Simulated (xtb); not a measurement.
norbornadiene (C7H8), SMILES C1=CC2C=CC1C2. All values are semi-empirical tight-binding results from xtb (GFN2-xTB unless named), good for trends rather than for accurate numbers. Geometry optimised at GFN2-xTB. Other conformers were not sampled.

Optimised geometry:

Bond lengths (Å): C1–C2 1.324, C1–C6 1.522, C1–H8 1.073, C2–C3 1.522, C2–H9 1.073, C3–C4 1.522, C3–C7 1.540, C3–H10 1.086, C4–C5 1.324, C4–H11 1.073, C5–C6 1.522, C5–H12 1.073, C6–C7 1.540, C6–H13 1.086, C7–H14 1.090, C7–H15 1.090. Bond angles (°): C2–C1–C6 107.2, C2–C1–H8 129.1, C6–C1–H8 123.7, C1–C2–C3 107.2, C1–C2–H9 129.1, C3–C2–H9 123.7, C2–C3–C4 105.5, C2–C3–C7 98.8, C2–C3–H10 116.4, C4–C3–C7 98.8, C4–C3–H10 116.4, C7–C3–H10 118.2, C3–C4–C5 107.2, C3–C4–H11 123.7, C5–C4–H11 129.1, C4–C5–C6 107.2, C4–C5–H12 129.1, C6–C5–H12 123.7, C1–C6–C5 105.5, C1–C6–C7 98.8, C1–C6–H13 116.4, C5–C6–C7 98.8, C5–C6–H13 116.4, C7–C6–H13 118.2, C3–C7–C6 92.4, C3–C7–H14 113.4, C3–C7–H15 113.4, C6–C7–H14 113.4, C6–C7–H15 113.4, H14–C7–H15 109.9.

Q: Estimate the properties. (Estimate from the structure and the level; the computed values follow.)

A: 
```yaml
point_group_as_xtb_finds_it: C2v
orbital_gap: 4.39 eV
dipole_moment: 0.17 D
zero_point_energy: 79.3 kcal/mol
G − E(el) at 298.15 K (modified RRHO): 62.1 kcal/mol
static polarisability (D4 model): 74.9 bohr³
solvation energy, GFN2-xTB/ALPB(water): -0.4 kcal/mol
solvation energy, GFN2-xTB/ALPB(chcl3): -4.4 kcal/mol
```

Computed IR lines (harmonic; lines under 4 % of the strongest left out, lines within 3 cm⁻¹ merged):
ν (cm⁻¹): 752 (m), 813 (m), 1635 (w), 2990 (s), 2995 (m), 3022 (vs), 3137 (m), 3153 (vs) (against the strongest line: vs over 80 %, s over 45 %, m over 15 %, w over 4 %, vw less)

Computed atomic charges and the Wiberg bond orders between heavy atoms:
charges (e) C1 -0.04, C2 -0.04, C3 -0.02, C4 -0.04, C5 -0.04, C6 -0.02, C7 -0.05, H8 0.03, H9 0.03, H10 0.03, H11 0.03, H12 0.03, H13 0.03, H14 0.03, H15 0.03. Bond orders C1–C2 1.94, C2–C3 0.99, C3–C4 0.99, C4–C5 1.94, C1–C6 0.99, C5–C6 0.99, C3–C7 0.98, C6–C7 0.98.
